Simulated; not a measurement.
Results of a calculation; reference values are marked as such.
In+, 48 electrons, occupied as [Kr] 4d10 5s2. Level of theory: Dirac Kohn-Sham, PBE, spin-unpolarised, spherical densities, point nucleus (a radial shooting solver on a logarithmic mesh with Libxc functionals).

Unscreened Slater integrals over Kohn-Sham orbitals (cm^-1). Large and small components are both included. Empty in this configuration: 5p1/2.

integral,value
"F0(5s1/2,5s1/2)",79760
"F0(5s1/2,4d5/2)",97997
"G2(5s1/2,4d5/2)",14510
"F0(5s1/2,4d3/2)",98188
"G2(5s1/2,4d3/2)",13991
"F0(5s1/2,4p3/2)",100820
"G1(5s1/2,4p3/2)",6176.4
"F0(5s1/2,5p1/2)",70210
"G1(5s1/2,5p1/2)",45438
"F0(4d5/2,4d5/2)",168290
"F2(4d5/2,4d5/2)",83545
"F4(4d5/2,4d5/2)",54629
"F0(4d5/2,4d3/2)",169440
"F2(4d5/2,4d3/2)",84128
"G2(4d5/2,4d3/2)",84072
"G4(4d5/2,4d3/2)",54993
"F0(4d5/2,4p3/2)",186700
"F2(4d5/2,4p3/2)",92551
"G1(4d5/2,4p3/2)",117070
"G3(4d5/2,4p3/2)",71684
"F0(4d5/2,5p1/2)",80676
"G3(4d5/2,5p1/2)",6841.1
"F0(4d3/2,4d3/2)",170610
"F2(4d3/2,4d3/2)",84742
"F0(4d3/2,4p3/2)",188240
"F2(4d3/2,4p3/2)",93649
"G1(4d3/2,4p3/2)",118700
"G3(4d3/2,4p3/2)",72731
"F0(4d3/2,5p1/2)",80783
"G1(4d3/2,5p1/2)",7985.9
"F0(4p3/2,4p3/2)",211970
"F2(4p3/2,4p3/2)",111000
"F0(4p3/2,5p1/2)",82250
"G2(4p3/2,5p1/2)",3511.8
"F0(5p1/2,5p1/2)",63690

Timing: the run behind this took 0.2 s on one thread (processor not recorded).
